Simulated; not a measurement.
Computed with an electronic-structure code on PBE0-D4/def2-TZVP structures; ΔE is electronic, products minus reactants. CBS: MP2 limit from def2 TZ/QZ plus the TZ coupled-cluster correction, frozen cores. Functionals use def2-TZVPP. For Ge outer-core shells are correlated without core-valence functions, which leaves a few kJ/mol of doubt a bond. Scalar relativity is left out up to krypton. One conformer a species, not always the lowest. Close contacts that the SMILES don't draw, and that count in the energies: Cl···B 2.11 Å in `B[C](F)(Cl)[GeH3]`; Cl···B 2.15 Å in `BC(F)Cl`.

Consider the ligand exchange at a Ge–C bond: `B[C](F)(Cl)[GeH3]` + `CCO` → `CC[O][GeH3]` + `BC(F)Cl`.

```tsv
level	ΔE (eV)
PBE0	-0.45
CCSD(T)/def2-TZVPP	-0.48
```

(1) What does CCSD(T)/CBS give? (Estimate.)

Largest T1 diagnostic among the species: 0.013.

## Answers

(1) The calculation gave: -0.45 eV. The listed levels differ from it by 0.00, -0.03 eV.

From PBE to PBE0 (25 % exact exchange), in def2-TZVPP and without D4, ΔE moves by −0.03 eV. The D4 term adds +0.04 eV with B3LYP and +0.02 eV with PBE0; it sums over pairs of atoms, weighted by their polarisabilities, and B3LYP, whose exchange is more repulsive, gets the larger term. In def2-TZVPP, CCSD(T) changes the Hartree–Fock value by +0.23 eV (the triples alone add +0.03 eV) and MP2 changes it by +0.22 eV.

B3LYP here is the variant with VWN-RPA as its local correlation; programs differ in this.

CCSD(T)/CBS has its own doubt, a few kJ/mol and more with outer-core shells, so smaller differences from it don't rank the levels.

Wall times of runs on species here (7 to 12 atoms): PBE0-D4/def2-TZVPP single point (4 runs), 2.2 to 4 s each; PBE0-D4/def2-TZVP relaxation (4 runs), 14 to 43 s each; PBE0-D4/def2-TZVP vibrational analysis (3 runs), 63 s to 2.9 min each; CCSD(T)/def2-TZVPP single point (4 runs), 30 s to 4.5 min each. They ran on 2 to 4 threads of Arm Neoverse V1 or Arm Neoverse V2 (where recorded). Some hosts were shared, so the times are rough. The program was a development build.
